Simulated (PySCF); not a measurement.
Someone meant to run TPSS/6-31G* run with PySCF on C$_{4}$H$_{3}$S (SMILES [c-]1cccs1), charge -1, singlet, geometry from GFN2-xTB (in this run its highest filled SCF level lies above zero, so its values depend strongly on the basis, on diffuse functions most of all).

Here is a job for PySCF.
```python
from pyscf import gto, scf, dft

mol = gto.Mole()
mol.atom = '''
    S    -0.000828    0.052673    1.184693
    C    -0.014587    1.382577   -0.007520
    C     0.012791   -1.212093   -0.003802
    C    -0.007513    0.738672   -1.228508
    C     0.007464   -0.680177   -1.251335
    H     0.023606   -2.243764    0.307910
    H    -0.013331    1.310268   -2.157988
    H     0.014035   -1.283140   -2.158023
'''
mol.basis = '6-31g*'
mol.charge = -1
mol.spin = 0
mol.verbose = 4
mol.build()

mf = dft.RKS(mol)
mf.xc = ',tpss'
mf.kernel()
```

It wrote (shortened):

```
PySCF version 2.14.0

[INPUT] verbose = 4
[INPUT] num. atoms = 8
[INPUT] num. electrons = 44
[INPUT] charge = -1
[INPUT] spin (= nelec alpha-beta = 2S) = 0
[INPUT] symmetry False subgroup None
[INPUT] Mole.unit = angstrom
[INPUT] Symbol           X                Y                Z      unit          X                Y                Z       unit  Magmom
[INPUT]  1 S     -0.000828000000   0.052673000000   1.184693000000 AA   -0.001564693231   0.099537544159   2.238745311689 Bohr   0.0
[INPUT]  2 C     -0.014587000000   1.382577000000  -0.007520000000 AA   -0.027565434979   2.612691876123  -0.014210740457 Bohr   0.0
[INPUT]  3 C      0.012791000000  -1.212093000000  -0.003802000000 AA    0.024171486859  -2.290523807502  -0.007184738726 Bohr   0.0
[INPUT]  4 C     -0.007513000000   0.738672000000  -1.228508000000 AA   -0.014197512374   1.395887775885  -2.321543661837 Bohr   0.0
[INPUT]  5 C      0.007464000000  -0.680177000000  -1.251335000000 AA    0.014104915794  -1.285348246228  -2.364680440083 Bohr   0.0
[INPUT]  6 H      0.023606000000  -2.243764000000   0.307910000000 AA    0.044608874896  -4.240099448159   0.581865571015 Bohr   0.0
[INPUT]  7 H     -0.013331000000   1.310268000000  -2.157988000000 AA   -0.025191938967   2.476047669782  -4.078006300098 Bohr   0.0
[INPUT]  8 H      0.014035000000  -1.283140000000  -2.158023000000 AA    0.026522306158  -2.424783179474  -4.078072440512 Bohr   0.0

nuclear repulsion = 191.155591701088
number of shells = 38
number of NR pGTOs = 171
number of NR cGTOs = 80
basis = 6-31g*
ecp = {}

******** <class 'pyscf.dft.rks.RKS'> ********
method = RKS
initial guess = minao
damping factor = 0
level_shift factor = 0
DIIS = <class 'pyscf.scf.diis.CDIIS'>
diis_start_cycle = 1
diis_space = 8
diis_damp = 0
SCF conv_tol = 1e-09
SCF conv_tol_grad = None
SCF max_cycles = 50
direct_scf = True
direct_scf_tol = 1e-13
XC library pyscf.dft.libxc version 7.1.2
    S. Lehtola, C. Steigemann, M. J. T. Oliveira, and M. A. L. Marques,  SoftwareX 7, 1–5 (2018)
XC functionals = ,tpss
    J. Tao, J. P. Perdew, V. N. Staroverov, and G. E. Scuseria,  Phys. Rev. Lett. 91, 146401 (2003)
    J. P. Perdew, J. Tao, V. N. Staroverov, and G. E. Scuseria,  J. Chem. Phys. 120, 6898 (2004)
radial grids:
    Treutler-Ahlrichs [JCP 102, 346 (1995); DOI:10.1063/1.469408] (M4) radial grids

becke partition: Becke, JCP 88, 2547 (1988); DOI:10.1063/1.454033
pruning grids: <function nwchem_prune>
grids dens level: 3
symmetrized grids: False
atomic radii adjust function: <function treutler_atomic_radii_adjust>
small_rho_cutoff = 0
Set gradient conv threshold to 3.16228e-05
Initial guess from minao.
tot grids = 104776
init E= -506.072280404779
  HOMO = 0.184072470698041  LUMO = 0.322581302560235  gap/eV = 3.76902
cycle= 1 E= -505.387616162935  delta_E= 0.685  |g|= 1.44  |ddm|= 5.58
  HOMO = 0.222460317130765  LUMO = 0.247568235196113  gap/eV = 0.68322
cycle= 2 E= -504.144088528543  delta_E= 1.24  |g|= 2.54  |ddm|=  6.7
  HOMO = 0.252024086545413  LUMO = 0.414999873240783  gap/eV = 4.43480
cycle= 3 E= -505.53575801947  delta_E= -1.39  |g|= 1.09  |ddm|=  5.2
  HOMO = 0.363773799832944  LUMO = 0.440106183813507  gap/eV = 2.07711
cycle= 4 E= -505.79550828572  delta_E= -0.26  |g|= 0.484  |ddm|= 3.39
  HOMO = 0.32234296027345  LUMO = 0.432439063093863  gap/eV = 2.99587
cycle= 5 E= -505.861785911773  delta_E= -0.0663  |g|= 0.136  |ddm|= 2.12
  HOMO = 0.338616389759384  LUMO = 0.435200750954027  gap/eV = 2.62819
cycle= 6 E= -505.866383719269  delta_E= -0.0046  |g|= 0.0822  |ddm|= 0.71
  HOMO = 0.336181868997057  LUMO = 0.435100254035115  gap/eV = 2.69171
cycle= 7 E= -505.868184138651  delta_E= -0.0018  |g|= 0.0227  |ddm|= 0.198
  HOMO = 0.335657072362315  LUMO = 0.43522813122998  gap/eV = 2.70947
cycle= 8 E= -505.868307566739  delta_E= -0.000123  |g|= 0.00817  |ddm|= 0.0557
  HOMO = 0.335818742351308  LUMO = 0.435400040085305  gap/eV = 2.70975
cycle= 9 E= -505.86832472498  delta_E= -1.72e-05  |g|= 0.00202  |ddm|= 0.0156
  HOMO = 0.33583374961087  LUMO = 0.435359711707292  gap/eV = 2.70824
cycle= 10 E= -505.868325807085  delta_E= -1.08e-06  |g|= 0.000446  |ddm|= 0.00528
  HOMO = 0.335816347497249  LUMO = 0.435346462769618  gap/eV = 2.70835
cycle= 11 E= -505.868325865865  delta_E= -5.88e-08  |g|= 0.00011  |ddm|= 0.0013
  HOMO = 0.335812240316971  LUMO = 0.43534112194324  gap/eV = 2.70832
cycle= 12 E= -505.868325868257  delta_E= -2.39e-09  |g|= 5.77e-05  |ddm|= 0.000275
  HOMO = 0.335815236578059  LUMO = 0.435344049698092  gap/eV = 2.70832
cycle= 13 E= -505.86832586902  delta_E= -7.63e-10  |g|= 1.84e-05  |ddm|= 0.000131
  HOMO = 0.335812072890739  LUMO = 0.435344570441074  gap/eV = 2.70842
Extra cycle  E= -505.868325868179  delta_E= 8.42e-10  |g|= 5.64e-05  |ddm|= 0.000176
converged SCF energy = -505.868325868179
```

Find the mistake and give the fix.

A comma was put ahead of the name, which keeps the correlation part alone. The run ends without an error, but with the wrong result: -505.86833 Eh against -552.39067 Eh for the correct input (46.52 Eh). Signs: functional in use ,tpss in place of tpss. Mend: 'tpss'.
```diff
 mf = dft.RKS(mol)
-mf.xc = ',tpss'
+mf.xc = 'tpss'
 mf.kernel()
```
